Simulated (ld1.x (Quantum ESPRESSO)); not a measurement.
**nitrogen (N) PAW: all-electron and pseudo phase curves**

N, PAW, made with ld1.x (Quantum ESPRESSO) 7.5 (LDA (PZ), non-relativistic). Core [He], reference 2s2 2p3. Waves: 2s (bound): rcut 0.70, rcutus 0.75 bohr; 2s channel at 1.3 Ry: rcut 0.70, rcutus 0.75 bohr; 2p (bound): rcut 2.05, rcutus 2.20 bohr; 2p channel at 1.2 Ry: rcut 2.05, rcutus 2.20 bohr; 3d channel at 0.45 Ry: rcut 1.70, rcutus 2.25 bohr. Local part: all-electron potential smoothed inside 1.10 bohr (lloc = -1). Core correction: Bessel-smoothed model core inside 0.65 bohr. Augmentation charge: GAUSS, radius 0.55 bohr.

The phase is arctan(r·u′/u) with u = r·R(r), unwrapped; energies in Ry, scanned from -3 to 5 Ry. A pole is an energy at which the radial function vanishes at the test radius. The pseudo phase is shifted by a multiple of π to meet the all-electron one at the reference energy, and phase errors are pseudo minus all-electron; the curves can meet again beyond the range given. Levels narrower than the energy grid can be missing from the lists of poles.

Q: For each channel, where are the poles, and over which energies does the pseudopotential scatter like the atom?

A:

| channel | radius (bohr) | reference energy (Ry) | poles, all-electron | poles, pseudo | unbroken range about the reference energy with phases within 0.05 rad | phase error 1 Ry above the reference energy (rad) |
| --- | --- | --- | --- | --- | --- | --- |
| s | 2.45 | -1.35 | -1.08 | -1.08 | the whole range | +0.000 |
| p | 2.45 | -0.53 | -0.19, 4.93 | -0.21, 2.35 | below 1.5 | -0.014 |
| d | 2.45 | 0.45 | 3.59 | 3.64 | the whole range | +0.003 |

Note: ghost state, extra bound levels that the all-electron valence spectrum of the same l lacks: s at -388.7 eV (p not tested). A true bound ghost makes a file unfit for plane-wave use. Its overlap operator is not positive definite in a basis up to 400 Ry (lowest eigenvalue p -0.61), so the file is unfit for use: the generalised eigenproblem breaks down once the basis is large enough, and its test numbers describe a broken file.

Phases in the p channel:

| E (Ry) | all-electron | pseudo |
| --- | --- | --- |
| -3.00 | 1.323 | 1.297 |
| -2.52 | 1.296 | 1.268 |
| -2.04 | 1.255 | 1.224 |
| -1.56 | 1.182 | 1.148 |
| -1.08 | 0.984 | 0.942 |
| -0.60 | -0.663 | -0.668 |
| -0.12 | -1.617 | -1.631 |
| 0.36 | -1.800 | -1.815 |
| 0.84 | -1.949 | -1.956 |
| 1.32 | -2.185 | -2.188 |
| 1.80 | -2.766 | -3.177 |
| 2.28 | -3.780 | -4.634 |
| 2.76 | -4.279 | -4.995 |
| 3.24 | -4.476 | -5.285 |
| 3.72 | -4.578 | -5.718 |
| 4.20 | -4.643 | -6.369 |
| 4.68 | -4.691 | -6.926 |

The calculation behind this took 0.45 s on one thread (processor not recorded).
